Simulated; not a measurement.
Values are calculated unless marked as measured or tabulated.
Species: U LXXXVII. Configuration: [He] 2s2 2p2 (the NIST ground configuration). Level of theory: scalar-relativistic Kohn-Sham, PBE, spin-polarised, spherical densities, finite nucleus; open shells are filled with parallel spins first (spin-orbit coupling, left out, can overturn this in heavy ions); Fermi nuclear charge, rms radius 5.8571 fm (a radial shooting solver on a logarithmic mesh with Libxc functionals).

Normalised radial functions P(r) = r R(r), r in bohr:

```
   r/bohr * 1s up, o 2s up, + 2p down (the largest magnitude, 7.52, reaches the edge; | marks zero, & curves that meet)
 0.001267                             +    o       *
 0.001523                             +     o       *
 0.001831                             +     o         *
   0.0022                             |+     o          *
 0.002666                             |+     o           *
 0.003205                             |+      o            *
 0.003852                             |+      o              *
  0.00463                             | +      o              *
 0.005566                             | +      o                *
 0.006744                             |  +     o                 *
 0.008106                             |   +   o                  *
 0.009744                             |    + o                   *
  0.01171                             |    o+                   *
  0.01419                             |  o    +              *
  0.01706                             o        +           *
   0.0205                         o   |          +     *
  0.02465                     o       |            +*
  0.02986                  o          |         *   +
   0.0359               o             |     *        +
  0.04315             o               |   *          +
  0.05186             o               | *           +
  0.06284               o             |*          +
  0.07554                  o          *         +
   0.0908                     o       *      +
   0.1091                        o    *   +
   0.1322                           o * +
    0.159                            o*+
   0.1911                             &
```

1s up: eigenvalue -126963 eV, 0 radial nodes, <r> = 0.0136 bohr, 90 % of the charge inside 0.0252 bohr. 2s up: eigenvalue -31483 eV, 1 radial node at r = 0.0166 bohr, <r> = 0.0557 bohr, 90 % of the charge inside 0.0867 bohr. 2p down (empty): eigenvalue -27846 eV, 0 radial nodes, <r> = 0.0514 bohr, 90 % of the charge inside 0.0837 bohr.

The run behind this took 0.07 s (wall time) on one thread (processor not recorded).
